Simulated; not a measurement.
Reactions of C3H7BO (`BC(O)=CC`).

Isolated molecules relaxed with PBE0-D4/def2-TZVP; ΔE leaves out vibrations. CCSD(T)/CBS is the MP2 limit (def2-TZVPP, def2-QZVPP) plus CCSD(T) − MP2 in def2-TZVPP, frozen cores. This one scheme is used for every species. Double bonds are as drawn, so ΔE can hold a change between cis and trans. DFT in def2-TZVPP. B3LYP here is the variant with VWN-RPA as its local correlation; programs differ in this. def2 core potentials past Kr. For I outer-core shells are correlated without core-valence functions, which leaves a few kJ/mol of doubt a bond. Scalar relativity is left out up to krypton. Each species was taken in one conformer, which may not be the lowest.

| reaction | CCSD(T)/CBS(def2) (kcal/mol) |
| --- | --- |
| `B/C(O)=C/C` + `CBS` → `BSBC` + `C/C=C/O` | -8.0 |
| `B/C(O)=C/C` → `BCC(C)=O` | -6.9 |
| `B/C(O)=C/C` + `NCCN` → `CC(N)CN` + `BC(=C)O` | 0.6 |
| `B/C(O)=C/C` + `[OH][Zn][SH]` → `C[S][Zn][OH]` + `BC(=C)O` | 10.4 |
| `B/C(O)=C/C` → `B/C=C/CO` | ? |
| `B/C(O)=C/C` + H₂O → `CC=C(O)O` + BH₃ | 22.9 |
| `B/C(O)=C/C` → `CB(C)C=O` | -14.3 |
| `B/C(O)=C/C` + `N=C([SiH3])S` → `BSC(=N)[SiH3]` + `C/C=C/O` | ? |
| `B/C(O)=C/C` + HI → `BI` + `C/C=C/O` | ? |
| `B/C(O)=C/C` → `BC1(O)CC1` | 13.8 |

Task: Fill in the missing values. (An estimate is asked.)

Result: The calculation gave: `B/C(O)=C/C` → `B/C=C/CO`: +8.3 kcal/mol; `B/C(O)=C/C` + `N=C([SiH3])S` → `BSC(=N)[SiH3]` + `C/C=C/O`: -14.2 kcal/mol; `B/C(O)=C/C` + HI → `BI` + `C/C=C/O`: -8.7 kcal/mol.

Largest T1 diagnostic: 0.016, for `[OH][Zn][SH]`.

Wall-clock times of runs on species here (2 to 15 atoms): PBE0-D4/def2-TZVPP single point (20 runs), 0.2 to 15 s each; MP2/def2-QZVPP single point (14 runs), 12 to 74 s each; PBE0-D4/def2-TZVP relaxation (20 runs), 0.8 s to 3.5 min each; PBE0-D4/def2-TZVP vibrational analysis (16 runs), 0.8 s to 6.5 min each. They ran on 2 to 4 threads of various AMD EPYC, Arm Neoverse and Intel Xeon processors (where recorded). Some hosts were shared with other jobs. The program was a development build.
